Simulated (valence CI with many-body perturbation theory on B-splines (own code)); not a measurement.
Pa⁵⁷⁺: E2, M1, M2 decay

Level of theory: configuration interaction combined with many-body perturbation theory (CI+MBPT): six valence electrons over a frozen Dirac-Fock core [Ar] 3d10, a basis of 9 s, 9 p, 8 d, 6 f, 3 g, 1 h functions for each j, with the one-electron correlation potential Σ1, the two-electron term Σ2, the three-electron term Σ3, Breit, model QED; selected CI, second order for the rest, scaled by the run's own slope (own B-spline code, finite nucleus).

The last digits are not significant, and no measured levels were compared; by estimate large intervals hold to a few tenths of a per cent, small ones and those within an open d or f shell to about a per cent. Among the levels kept, up to 620 cm⁻¹ of a level comes from second order outside the variational space, and about a tenth of that is noise between levels of different J, which matters for small intervals.

Lines 1 to 27 of 27 in falling wavelength, among levels below 41.959 Ry, chosen from the decays that carry over 1 % of a level's rate. Wavelengths and rates use the calculated energies. Electric multipoles are in the length gauge with retardation, E1 and E2 with the static RPA response of the core. M1 uses the relativistic operator with retardation. Weak lines are less certain than strong ones. Lines between different terms over intervals too small for the method are left out, as are lines whose strength nearly cancels. The highest levels of a list are the least certain.

Levels are named by their leading jj configuration (3d3/2^4 stands for four electrons in 3d with j = 3/2), which in mixed levels can hold well under half, so a name can repeat and another be missing. Letters in brackets count levels of one name in rising energy.

```csv
λ vac (nm),Upper,Lower,Type,A (s⁻¹),Branch %
305.5,(4s^2 4p1/2^2 4p3/2 4d3/2) J=0,(4s^2 4p1/2^2 4p3/2 4d3/2) J=2,E2,3.39e-02,1.8
103.3,(4s^2 4p1/2^2 4p3/2^2) J=0,(4s^2 4p1/2^2 4p3/2^2) J=2,E2,8.82e+00,100.0
22.19,(4s^2 4p1/2^2 4p3/2 4d5/2) J=4,(4s^2 4p1/2^2 4p3/2 4d3/2) J=3,M1,1.05e+06,96.5
20.95,(4s^2 4p1/2 4p3/2^2 4d5/2) J=5,(4s^2 4p1/2 4p3/2^2 4d3/2) J=4,M1,1.17e+06,1.8
19.97,(4s^2 4p1/2 4p3/2^2 4d5/2) J=4 [b],(4s^2 4p1/2 4p3/2^2 4d3/2) J=3 [a],M1,7.17e+05,1.1
5.639,(4s^2 4p1/2^2 4p3/2 4d3/2) J=0,(4s^2 4p1/2^2 4p3/2^2) J=2,M2,1.82e+00,98.2
4.795,(4s^2 4p1/2 4p3/2^2 4d5/2) J=4 [a],(4s^2 4p1/2^2 4p3/2 4d5/2) J=3,M1,5.89e+07,29.2
4.654,(4s^2 4p1/2 4p3/2^2 4d5/2) J=4 [b],(4s^2 4p1/2^2 4p3/2 4d5/2) J=3,M1,1.43e+07,21.7
4.654,(4s^2 4p1/2 4p3/2^2 4d5/2) J=4 [b],(4s^2 4p1/2^2 4p3/2 4d5/2) J=3,E2,1.13e+06,1.7
4.618,(4s^2 4p1/2 4p3/2^2 4d5/2) J=5,(4s^2 4p1/2^2 4p3/2 4d5/2) J=3,E2,4.81e+06,7.6
4.528,(4s^2 4p1/2 4p3/2^3) J=1,(4s^2 4p1/2^2 4p3/2^2) J=0,M1,6.42e+07,24.8
4.472,(4s^2 4p1/2^2 4p3/2 4d5/2) J=4,(4s^2 4p1/2^2 4p3/2^2) J=2,M2,3.66e+04,3.4
4.463,(4s^2 4p1/2 4p3/2^2 4d5/2) J=4 [a],(4s^2 4p1/2^2 4p3/2 4d5/2) J=4,M1,1.36e+08,67.3
4.463,(4s^2 4p1/2 4p3/2^2 4d5/2) J=4 [a],(4s^2 4p1/2^2 4p3/2 4d5/2) J=4,E2,3.55e+06,1.8
4.434,(4s^2 4p1/2 4p3/2^3) J=2,(4s^2 4p1/2^2 4p3/2^2) J=0,E2,4.96e+06,3.3
4.426,(4s^2 4p1/2 4p3/2^2 4d5/2) J=4 [b],(4s^2 4p1/2^2 4p3/2 4d5/2) J=2,E2,7.99e+06,12.1
4.360,(4s^2 4p1/2 4p3/2^2 4d3/2) J=4,(4s^2 4p1/2^2 4p3/2 4d3/2) J=3,M1,3.34e+07,63.0
4.360,(4s^2 4p1/2 4p3/2^2 4d3/2) J=4,(4s^2 4p1/2^2 4p3/2 4d3/2) J=3,E2,1.32e+07,24.9
4.341,(4s^2 4p1/2 4p3/2^2 4d5/2) J=4 [b],(4s^2 4p1/2^2 4p3/2 4d5/2) J=4,M1,2.40e+07,36.4
4.341,(4s^2 4p1/2 4p3/2^2 4d5/2) J=4 [b],(4s^2 4p1/2^2 4p3/2 4d5/2) J=4,E2,8.31e+06,12.6
4.337,(4s^2 4p1/2 4p3/2^3) J=1,(4s^2 4p1/2^2 4p3/2^2) J=2,M1,1.77e+08,68.4
4.337,(4s^2 4p1/2 4p3/2^3) J=1,(4s^2 4p1/2^2 4p3/2^2) J=2,E2,1.40e+07,5.4
4.310,(4s^2 4p1/2 4p3/2^2 4d5/2) J=5,(4s^2 4p1/2^2 4p3/2 4d5/2) J=4,M1,3.47e+07,54.7
4.310,(4s^2 4p1/2 4p3/2^2 4d5/2) J=5,(4s^2 4p1/2^2 4p3/2 4d5/2) J=4,E2,1.24e+07,19.6
4.276,(4s^2 4p1/2 4p3/2^2 4d3/2) J=4,(4s^2 4p1/2^2 4p3/2 4d3/2) J=2,E2,5.95e+06,11.2
4.252,(4s^2 4p1/2 4p3/2^3) J=2,(4s^2 4p1/2^2 4p3/2^2) J=2,M1,1.08e+08,71.4
4.252,(4s^2 4p1/2 4p3/2^3) J=2,(4s^2 4p1/2^2 4p3/2^2) J=2,E2,2.07e+07,13.7
```

The run behind this took 14 min (wall time) on one thread of Intel Xeon at 2.3 GHz. The host was shared, so the time is rough.
